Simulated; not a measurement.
Species: neutral zinc. Configuration: [Ar] 3d9.5 4s2 4p0.5 (fractional occupations, a model configuration).

Calculated with a radial shooting solver on a logarithmic mesh with Libxc functionals: scalar-relativistic Kohn-Sham, r2SCAN, spin-unpolarised, spherical densities, finite nucleus; meta-GGA in the generalised Kohn-Sham scheme; Fermi nuclear charge, rms radius 3.9283 fm.

Energy parts (hartree):
total: -1796.09352
kinetic: 1824.74412
electron-nucleus: -4323.83437
Hartree: 774.58194
exchange-correlation: -71.58521

Orbitals (lengths in bohr, moments of r in powers of bohr; <r^-3> diverges for s and p1/2; r(90%) holds 90 % of the orbital's charge):
1s: occ. 2; eigenvalue (hartree) -351.2834; <r^4> 0.00002991; r(90%) 0.0899
2s: occ. 2; eigenvalue (hartree) -43.15110; <r^4> 0.006306; r(90%) 0.349
2p: occ. 6; eigenvalue (hartree) -37.35807; <r^-3> 795.0; <r^4> 0.004694; r(90%) 0.324
3s: occ. 2; eigenvalue (hartree) -5.07365; <r^4> 0.4598; r(90%) 1.02
3p: occ. 6; eigenvalue (hartree) -3.32630; <r^-3> 103.0; <r^4> 0.6243; r(90%) 1.09
3d: occ. 9.5; eigenvalue (hartree) -0.53325; <r^-3> 9.802; <r^4> 2.998; r(90%) 1.52
4s: occ. 2; eigenvalue (hartree) -0.28119; <r^4> 98.35; r(90%) 3.89
4p: occ. 0.5; eigenvalue (hartree) -0.06553; <r^-3> 2.977; <r^4> 588.4; r(90%) 6.00

The highest occupied level is 4p at -1.783 eV. The density falls to 0.001 e/bohr^3 at r = 4.34 bohr. The electron density at the nucleus is 2.532e+04 e/bohr^3 (large components only). Summed over all electrons, <r^2> = 38.05 bohr^2, which gives a Langevin (diamagnetic) susceptibility term of -30.1 x 10^-6 cm^3/mol.

Time and hardware: the calculation behind this took 0.11 s of wall time on one thread (processor not recorded).
